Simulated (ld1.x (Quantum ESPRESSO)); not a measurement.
Pseudopotential generation for La (Z = 57): PAW, PBE, scalar-relativistic.

lanthanum (La), PAW, made with ld1.x (Quantum ESPRESSO) 7.5 (PBE, scalar-relativistic). Core [Kr] 4d10 5s2, reference 4f0 5p6 5d0 6s0 6p0 (charge +3). Waves: 6s (bound, empty): rcut 3.70, rcutus 3.95 bohr; 6s channel at 0.25 Ry: rcut 3.70, rcutus 3.95 bohr; 5p (bound): rcut 2.35, rcutus 4.20 bohr; 6p (bound, empty): rcut 2.35, rcutus 4.20 bohr; 5d (bound, empty): rcut 3.05, rcutus 4.10 bohr; 5d channel at -1.05 Ry: rcut 3.05, rcutus 4.10 bohr; 4f (bound, empty): rcut 0.90, rcutus 1.05 bohr; 4f channel at -0.6 Ry: rcut 0.90, rcutus 1.05 bohr. Local part: all-electron potential smoothed inside 1.35 bohr (lloc = -1). Core correction: Bessel-smoothed model core inside 0.50 bohr. Augmentation charge: BESSEL, radius 0.75 bohr.

(1) Does the potential have ghost states?

(2) Is the overlap operator S = 1 + Σ q|β⟩⟨β| positive definite (Bessel basis up to 400 Ry)?

Results:

(1) Ghost state, extra bound levels that the all-electron valence spectrum of the same l lacks: p at -19.0 eV (s, d not tested). A true bound ghost makes a file unfit for plane-wave use. The logarithmic derivative shows an extra or strongly shifted pseudo pole above the reference energy (d near -0.61 Ry).

(2) No: its lowest eigenvalue is -3.082, in the d channel, so the generalised eigenproblem breaks down once the basis is large enough.

Test run stopped at test 1 of 7 (negative rho).

Its overlap operator is not positive definite in a basis up to 400 Ry (lowest eigenvalue s -0.28, d -3.08), so the file is unfit for use: the generalised eigenproblem breaks down once the basis is large enough, and its test numbers describe a broken file.

Cost: the run behind this took 1.2 s of wall time on one thread (processor not recorded).
